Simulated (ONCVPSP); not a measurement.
**What the settings do to the ONCV potential of Ra**

Base potential:

| Quantity | Value |
| --- | --- |
| Element | radium (Ra) |
| Generator | ONCVPSP 4.0.1 |
| Type | optimised norm-conserving Vanderbilt (ONCV) |
| Functional | Wu-Cohen |
| Relativity | non-relativistic |
| Frozen core | [Xe] 4f14 5d10 |
| Valence charge | 10 |
| Reference configuration | 6s2 6p6 7s2 |
| Partial waves | 6s+7s: rc 3.20 bohr, ncon 3, nbas 6, qcut 4 1/bohr, 2 projectors; 6p: rc 2.80 bohr, ncon 4, nbas 9, qcut 4.1 1/bohr, 2 projectors, debl 1 Ha; d scattering state at 0.26 Ha: rc 3.15 bohr, ncon 3, nbas 7, qcut 2.9 1/bohr, 2 projectors, debl 1.4 Ha |
| Local potential | polynomial inside 2.10 bohr (lpopt 5, dvloc0 0 Ha) |
| Core correction | none |

In the d channel the program set the typed energies aside and used 0.050, 1.450 Ha.

All-electron outer shells of the reference configuration (Wu-Cohen, non-relativistic, ld1.x):

```
shell  level (eV)  outermost node (bohr)  outermost maximum (bohr)
   6s      -28.51                   0.96                      1.71
   6p      -17.20                   1.02                      1.89
   7s       -3.01                   2.24                      4.58
```

Cutoffs, loose and tight: the cutoffs (Ha) at which the residual kinetic energy of the hardest occupied pseudo-wave falls to 1 and 0.1 mHa per electron. They do not see the model core or the augmentation charge, which bear on the density cutoff. Test errors are all-electron minus pseudo excitation energies from the reference, over the configurations 6s2 6p6 7s1; 6s2 6p6 7s0; 6s2 6p6 7s1.5; 6s2 6p6 6d0.5 7s1.5. A dash means not determined; rows that change the core or the reference have their own tests.

A true bound ghost makes a file unfit for plane-wave use even where its test errors are small: the radial tests pick states by their node count and pass the ghost by.

| change | outcome | cutoff, loose | cutoff, tight | bound ghosts | GHOST(+) flags above zero | largest test error (meV) |
| --- | --- | --- | --- | --- | --- | --- |
| base | generated, projector energies reset by the program | 5.3 Ha | 7.2 Ha | none | s | -1.0 |
| p: debl 3.1 | generated, projector energies reset by the program | 5.3 Ha | 7.2 Ha | none | s, p | -0.9 |
| d: qcut 2.2 | generated, projector energies reset by the program | 5.3 Ha | 7.2 Ha | d | s, d | -1.0 |
| s: rc 3.92 | generated, projector energies reset by the program | 5.3 Ha | 7.2 Ha | none | s | -1.8 |
| p: nproj 1 | generated, projector energies reset by the program | 5.3 Ha | 7.2 Ha | none | s | -0.7 |

What comes out with this change to the base: core [Rn], valence charge 2; reference 7s2; waves now 7s: rc 4.00 bohr, ncon 4, nbas 7, qcut 1.4 1/bohr, 1 projector; p scattering state at 0.34 Ha: rc 4.05 bohr, ncon 4, nbas 8, qcut 2.3 1/bohr, 3 projectors, debl 1.9 Ha; d scattering state at 0.45 Ha: rc 4.15 bohr, ncon 4, nbas 7, qcut 2.5 1/bohr, 2 projectors, debl 1 Ha; local potential polynomial inside 2.75 bohr (lpopt 5, dvloc0 1 Ha)?

outcome: generated, projector energies reset by the program; cutoff, loose: 0.8 Ha; cutoff, tight: 2.3 Ha; bound ghosts: s; GHOST(+) flags above zero: p; largest test error (meV): 3 of 4 tests not solved or not reliable.

Run times: 6 timed runs behind this took 3.8 to 4.3 s of wall time each (median 4.1 s), on one thread (processor not recorded).
